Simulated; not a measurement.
Reaction (substitution at a C–Zn bond): `[CH3][Zn][CH2]F` + `[AlH2][SH]` → `FC[S][AlH2]` + `[CH3][ZnH]`

Gas-phase electronic energies from the program, PBE0-D4/def2-TZVP geometries. CCSD(T)/CBS adds triple-zeta CCSD(T) − MP2 to the extrapolated MP2 energy (def2 sets, frozen cores). This one scheme is used for every species. Scalar relativity is left out up to krypton. Each species was taken in one conformer, which may not be the lowest. Close contacts that the SMILES don't draw, and that count in the energies: Al···F 2.00 Å in `FC[S][AlH2]`.

```json
{"level": "HF/def2-TZVPP", "ΔE (kJ/mol)": "10.6"}
{"level": "MP2/CBS(def2)", "ΔE (kJ/mol)": "8.0"}
```

**Question.** What does CCSD(T)/CBS give? (Estimate.)

**Answer.** Computed: +8.2 kJ/mol. The listed levels differ from it by 2.4, -0.2 kJ/mol.

Largest T1 diagnostic among the species: 0.014.

In def2-TZVPP, CCSD(T) changes the Hartree–Fock value by −4.1 kJ/mol (the triples alone add −2.8 kJ/mol) and MP2 changes it by −4.4 kJ/mol. The D4 term adds −6.6 kJ/mol with B3LYP and −3.3 kJ/mol with PBE0; it sums over pairs of atoms, weighted by their polarisabilities, and B3LYP, whose exchange is more repulsive, gets the larger term.

B3LYP here is the variant with VWN-RPA as its local correlation; programs differ in this.

CCSD(T)/CBS has its own doubt, a few kJ/mol, so smaller differences from it don't rank the levels.

Wall-clock times of runs on species here (5 to 9 atoms): PBE0-D4/def2-TZVPP single point (4 runs), 1 to 1.7 s each; PBE0-D4/def2-TZVP vibrational analysis (3 runs), 20 to 44 s each. They ran on 2 to 4 threads of various AMD EPYC, Arm Neoverse and Intel Xeon processors (where recorded). Some hosts were shared with other jobs. The program was a development build.
